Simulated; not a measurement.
Mt I, configuration [Rn] 5f14 6d7 7s2 (a chosen configuration; the ground configuration is not known). Calculated with a radial shooting solver on a logarithmic mesh with Libxc functionals: scalar-relativistic Kohn-Sham, PBE, spin-polarised, spherical densities, finite nucleus; open shells are filled with parallel spins first (spin-orbit coupling, left out, can overturn this in heavy ions); Fermi nuclear charge, rms radius 6.02 fm (estimated from 0.836 A^(1/3) + 0.57 fm).

Radial electron density D(r) = 4 pi r^2 rho(r):

r (bohr)  D(r) (e/bohr)   spin D(r)
0.000862          49.41   0.0000101
0.001012          58.27   0.0000113
0.001187          68.25   0.0000123
0.001382          78.75   0.0000129
0.001622          90.79   0.0000127
0.001888          103.0   0.0000112
0.002216          116.3  0.00000729
0.0026            129.6   -3.51e-07
0.003027          141.6  -0.0000129
0.003552          152.9  -0.0000346
0.004135          161.5  -0.0000667
0.004853          167.5   -0.000118
0.005695          169.6   -0.000192
0.00663           167.7   -0.000291
0.00778           162.2   -0.000426
0.009057          154.9   -0.000579
0.01063           147.3   -0.000740
0.01247           143.0   -0.000826
0.01452           145.2   -0.000692
0.01704           156.0  -0.0000263
0.01984           173.9     0.00159
0.02328           197.1     0.00513
0.02732           217.4      0.0117
0.0318            226.3      0.0221
0.03732           220.6      0.0383
0.04345           203.5      0.0584
0.05099           184.7      0.0814
0.05983           179.4      0.0994
0.06965           192.4       0.102
0.08174           214.9      0.0813
0.09592           224.6      0.0386
0.1117            208.5    -0.00204
0.131             174.7    -0.00948
0.1526            152.5      0.0391
0.179             156.2       0.125
0.2101            171.8       0.173
0.2446            167.5       0.126
0.287             133.1      0.0249
0.3341            93.17     0.00823
0.3921            70.27       0.155
0.4601            68.59       0.348
0.5357            69.69       0.356
0.6286            61.68       0.134
0.7318            48.10     -0.0557
0.8588            34.87      0.0947
1.008             25.47       0.674
1.173             19.00        1.38
1.377             13.60        1.90
1.603             9.601        2.01
1.881             6.555        1.74
2.207             4.427        1.26
2.57              2.942       0.797
3.016             1.764       0.414
3.511            0.9687       0.184
4.12             0.4460      0.0618
4.835            0.1739      0.0144
5.628           0.05954     0.00146
6.605           0.01543   -0.000681
7.689          0.003352   -0.000393
9.023         0.0005055   -0.000103

D(r) has 5 maxima, at r = 0.00569, 0.0326, 0.0944, 0.222, 0.515 bohr, and minima at 0.0129, 0.0579, 0.161, 0.428 bohr, inside which lie 1.78, 10.59, 30.31, 62.85 electrons.

The calculation behind this needed 0.51 s of wall time on one thread (processor not recorded).
